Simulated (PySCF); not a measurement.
**[C7H11N]+: g tensor and hyperfine couplings**

C7H11N (charge +1 and doublet state).
Structure used (GFN2-xTB), in Å, numbered top down from 1:
```
atom  x, y, z in Å
C1     3.4995    0.4572    0.1447
C2     2.1463    0.1995   -0.2369
C3     1.0063   -0.0643   -0.5328
C4    -0.3486   -0.3940   -0.8835
C5    -0.9967   -1.7333   -0.4460
C6    -2.1217   -0.8880    0.1590
N7    -1.4067    0.2953   -0.2051
C8    -1.4576    1.5942    0.3313
H9     4.1736   -0.1867   -0.4183
H10    3.7444    1.4995   -0.0635
H11    3.6364    0.2768    1.2110
H12   -0.4331   -0.2518   -1.9751
H13   -0.3991   -2.2654    0.2890
H14   -1.2738   -2.4062   -1.2511
H15   -2.2805   -0.9922    1.2379
H16   -3.1002   -0.9698   -0.3267
H17   -0.9058    1.6665    1.2804
H18   -0.9982    2.3004   -0.3625
H19   -2.4940    1.8718    0.5283
```

Identity: `C[N+]1[C@H](CC1)C#CC` [radical] (charge +1).

Level of theory: PySCF 2.14.0, UKS B3LYP, pcH-1 on C H N, non-relativistic, mean-field spin-orbit, GIAO. Geometry: GFN2-xTB; no solvent, vibrations or thermal averaging. GFN2-xTB frequencies show an imaginary mode (25i cm⁻¹), so this geometry is no minimum at that level. A GFN2-xTB geometry isn't a minimum of the functional, and hyperfine couplings can be far from their values at a DFT geometry, by a factor of two or more for some ions and for spin on atoms past the first row. Stability of the SCF solution: not tested.

```json
{
  "g1, g2, g3": "2.00213, 2.00432, 2.00503",
  "g_iso": "2.00383",
  "Form of g": "rhombic: the two nearest values differ by 24 % of g3 − g1",
  "⟨S²⟩": "0.7547 (exact 0.7500)",
  "α and β electrons": "30, 29",
  "HOMO–LUMO gap, α and β orbitals": "7.36, 2.09 eV"
}
```

Isotropic coupling and dipolar principal values T1 to T3, in mT; ρ(0) is the spin density at the nucleus (MHz turned into mT with g_iso):

```
atom  isotope  a_iso     T1     T2    T3  Mulliken spin population  ρ(0) (bohr⁻³)
  C1      13C  -0.03  -0.02   0.00  0.02                      0.00        -0.0008
  C2      13C   0.17  -0.19  -0.07  0.27                      0.03         0.0043
  C3      13C   1.50  -0.19  -0.11  0.30                      0.04         0.0375
  C4      13C  -1.04  -0.19   0.00  0.20                     -0.05        -0.0261
  C5      13C   0.72  -0.13  -0.08  0.21                      0.03         0.0180
  C6      13C  -1.01  -0.19  -0.01  0.20                     -0.05        -0.0253
  N7      14N   1.50  -1.36  -1.33  2.69                      0.73         0.1302
  C8      13C  -0.98  -0.18   0.02  0.16                     -0.03        -0.0245
  H9       1H   0.01  -0.02  -0.02  0.04                      0.00         0.0000
 H10       1H   0.39  -0.03  -0.01  0.04                      0.00         0.0024
 H11       1H   0.05  -0.03  -0.02  0.04                      0.00         0.0003
 H12       1H   6.93  -0.25  -0.15  0.40                      0.08         0.0435
 H13       1H   0.29  -0.10  -0.08  0.18                      0.00         0.0018
 H14       1H  -0.18  -0.10  -0.09  0.19                      0.00        -0.0012
 H15       1H   4.79  -0.21  -0.10  0.31                      0.06         0.0301
 H16       1H   4.73  -0.22  -0.16  0.38                      0.05         0.0297
 H17       1H   6.76  -0.21  -0.13  0.33                      0.08         0.0424
 H18       1H   1.84  -0.22  -0.12  0.34                      0.02         0.0115
 H19       1H   1.52  -0.21  -0.13  0.34                      0.02         0.0095
```

The largest Mulliken spin populations are on N7 (+0.73), H12 (+0.08) and H17 (+0.08). N7 is the only atom above +0.15. The angles at N7 add up to 356.4°, so it is nearly planar.

Under fast tumbling the dipolar parts average out, and these isotropic splittings remain (the largest six): 1 × 1H (H12, I = 1/2, 2 lines) with 6.93 mT, 1 × 1H (H15, I = 1/2, 2 lines) with 4.79 mT, 1 × 1H (H16, I = 1/2, 2 lines) with 4.73 mT, 3 × 1H (H17/H18/H19, I = 1/2, 4 lines) with 3.37 mT, 1 × 14N (N7, I = 1, 3 lines) with 1.50 mT and 1 × 1H (H13, I = 1/2, 2 lines) with 0.29 mT.

Class means assume fast exchange of nuclei equivalent by connectivity; if that motion is slow, each nucleus keeps its own coupling. The three 1H nuclei of mean +94.6 MHz run from 42.6 to 189.5 MHz in the frozen geometry. The three 1H nuclei of mean +4.1 MHz run from 0.2 to 10.9 MHz in the frozen geometry.

The 13C coupling of C3 (42.2 MHz) shows only in satellite lines or after enrichment, since that isotope makes up about 1.07 % of natural carbon.

β density exceeds α density at some nuclei, such as C4 (-0.0261), C6 (-0.0253) and C8 (-0.0245), spin density in bohr⁻³. In a single determinant that takes different orbitals for the two spins, that is spin polarisation.

Time and hardware: the PySCF run behind this (19 atoms in its input) needed 1.7 min of wall time on one thread of Arm Neoverse V1, with a peak memory of 0.97 GiB. The host was shared with other jobs.
